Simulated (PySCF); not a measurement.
Intended: C₂H₇S (SMILES CC[SH2+]), charge +1, singlet, geometry from GFN2-xTB, CCSD/3-21G (PySCF).

Input for PySCF:
```python
from pyscf import gto, scf, cc

mol = gto.M(
    atom='''
C     1.53145653    0.73564742    0.10694436
C     0.02726540    0.87468496    0.06850411
S    -0.75523355   -0.79638233   -0.18004300
H    -1.99146346   -0.50823109    0.28749942
H    -0.37068924    1.30238251    0.98666784
H    -0.29446314    1.46595224   -0.78878956
H     1.96823129    1.72963885    0.17858664
H     1.86336116    0.16284318    0.96947556
H     1.91447533    0.27099735   -0.79813333
H    -0.35804669   -1.34346000    0.99269072
''',
    basis='3-21g',
    charge=1,
    verbose=4,
)

mf = scf.RHF(mol)
mf.kernel()

mycc = cc.CCSD(mf)
mycc.max_cycle = 3
mycc.kernel()
print('E(CCSD) = %.10f' % mycc.e_tot)
mf.analyze()
```

The end of what the program printed, the analysis of the RHF reference (the SCF and CCSD lines before it, and long lists, left out):

```
HOMO-LUMO gap [eV] =                    16.942697387423202
**** MO energy ****
MO #1   energy= -91.6337562055745  occ= 2
MO #2   energy= -11.4469706803349  occ= 2
MO #3   energy= -11.3572575094151  occ= 2
MO #4   energy= -9.23677749980251  occ= 2
MO #5   energy= -6.90975872199073  occ= 2
MO #6   energy= -6.9093997399071   occ= 2
MO #7   energy= -6.90655251605519  occ= 2
MO #8   energy= -1.35792353237583  occ= 2
MO #9   energy= -1.21801579289415  occ= 2
MO #10  energy= -1.05529406533406  occ= 2
MO #11  energy= -0.880363729465197 occ= 2
MO #12  energy= -0.867988114696154 occ= 2
MO #13  energy= -0.810974369391966 occ= 2
MO #14  energy= -0.744406336587299 occ= 2
MO #15  energy= -0.737388582272699 occ= 2
MO #16  energy= -0.704951906034844 occ= 2
MO #17  energy= -0.689682533263753 occ= 2
MO #18  energy= -0.0670498832778042 occ= 0
MO #19  energy= -0.0657712316940547 occ= 0
MO #20  energy= -0.0115339252438642 occ= 0
MO #21  energy= 0.100542247081229  occ= 0
MO #22  energy= 0.118500719239816  occ= 0
MO #23  energy= 0.146592365132578  occ= 0
MO #24  energy= 0.175860115008424  occ= 0
MO #25  energy= 0.184074763968554  occ= 0
 ** Mulliken pop on meta-lowdin orthogonal AOs  **
 ** Mulliken pop  **
 ** Mulliken atomic charges  **
charge of    0C =     -0.27646
charge of    1C =     -0.18791
charge of    2S =      0.45837
charge of    3H =      0.15482
charge of    4H =      0.14962
charge of    5H =      0.15988
charge of    6H =      0.14861
charge of    7H =      0.11446
charge of    8H =      0.12556
charge of    9H =      0.15305

WARN: System has nonzero charge 1; the dipole moment is origin-dependent.
Location of origin: [0. 0. 0.]

Dipole moment(X, Y, Z, Debye): -2.16407, -0.36068,  1.63161
```

**Question.** Diagnose this run.

**Answer.** mycc.max_cycle is too small. The SCF converges, but CCSD stops unconverged after 3 cycles (it needs 10): earlier in the log it prints `CCSD not converged`. The RHF analysis shows no sign of this. Mend: leave the default.
```diff
 mycc = cc.CCSD(mf)
-mycc.max_cycle = 3
 mycc.kernel()
```
The mended run converges to -474.92382 Eh.
